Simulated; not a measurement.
Results at the PBE0-D4/def2-TZVP geometry: size of the dipole moment (ωB97M-V/def2-TZVPP) 1.58 D; size of the dipole moment (PBE/def2-TZVPP) 1.44 D; HOMO–LUMO gap (ωB97M-V/def2-TZVPP) 10.11 eV.

Each molecule was computed in one conformer, which needn't be the lowest.

Task: Which molecule gave them?
A. `NC(N)(N)F`
B. `C=N/C([SiH3])=C\Cl`
C. `C=[CH][GeH]1[CH2][CH2]1`
D. `[CH3][Al]([CH3])[BH][SiH3]`

Result: B. The others give `NC(N)(N)F`: 2.17, 2.07, 11.57; `C=[CH][GeH]1[CH2][CH2]1`: 0.58, 0.41, 9.79; `[CH3][Al]([CH3])[BH][SiH3]`: 1.00, 1.07, 8.38.

Wall time of a run on species here: PBE0-D4/def2-TZVP vibrational analysis, 1.7 min. It ran on 4 threads (processor not recorded). Development build of the program.
